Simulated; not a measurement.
Reactions of C₃H₉BO, SMILES `BOC(C)C`.

Computed with an electronic-structure code on PBE0-D4/def2-TZVP structures; ΔE is electronic, products minus reactants. CCSD(T)/CBS is the MP2 limit (def2-TZVPP, def2-QZVPP) plus CCSD(T) − MP2 in def2-TZVPP, frozen cores. This one scheme is used for every species, atoms too. DFT in def2-TZVPP. Open shells (•) are unrestricted, without spin–orbit coupling. Spin–orbit coupling would lower the free atoms: a little for B, C, O. def2 core potentials past Kr. For Cd, Sn outer-core shells are correlated without core-valence functions, so the limit isn't a true one: a few kJ/mol of doubt a bond, and 10 to 20 or more in all where bonds break to atoms. One conformer a species, not always the lowest. Close contacts that the SMILES don't draw, and that count in the energies: O···B 1.67 Å in `BC(O)CC`; O···B 1.66 Å in `BC(C)(C)O`.

| reaction | PBE-D4 (kJ/mol) | ωB97X-V (kJ/mol) | CCSD(T)/CBS(def2) (kJ/mol) |
| --- | --- | --- | --- |
| `BOC(C)C` → `BC(O)CC` | 146 | 158 | 160 |
| `BOC(C)C` → `C[CH]C`• + `B[O]`• | 325 | 357 | 372 |
| `BOC(C)C` → B• + 3 C• + 9 H• + O• | 5592 | 5507 | 5494 |
| `BOC(C)C` → `CC(C)BO` | -57 | -51 | -56 |
| `BOC(C)C` + `CC(C)[O][Cd][OH]` → `CC(C)[O][Cd][O]C(C)C` + `BO` | -1 | 3 | 4 |
| `BOC(C)C` → `BOCC` + `[CH2]` (triplet) | 455 | 461 | 452 |
| `BOC(C)C` → `BC(C)(C)O` | 128 | 141 | 142 |
| `BOC(C)C` + `[SnH4]` → `C[CH](C)[SnH3]` + `BO` | -29 | -21 | -38 |

Largest T1 diagnostic: 0.040, for `B[O]`•, so its coupled-cluster energy is less sure.

Wall-clock times of runs on species here (3 to 23 atoms): PBE-D4/def2-TZVPP single point (13 runs), 0.5 to 3.4 s each on 2 to 4 threads, plus one NVIDIA H100 GPU for 2 of the runs; PBE0-D4/def2-TZVP vibrational analysis (11 runs), 1.9 s to 3.2 min each on 2 to 4 threads, plus one NVIDIA H100 GPU for one of the runs. They ran on various AMD EPYC and Arm Neoverse processors (where recorded). Some hosts and some GPUs were shared with other jobs. The program was a development build.
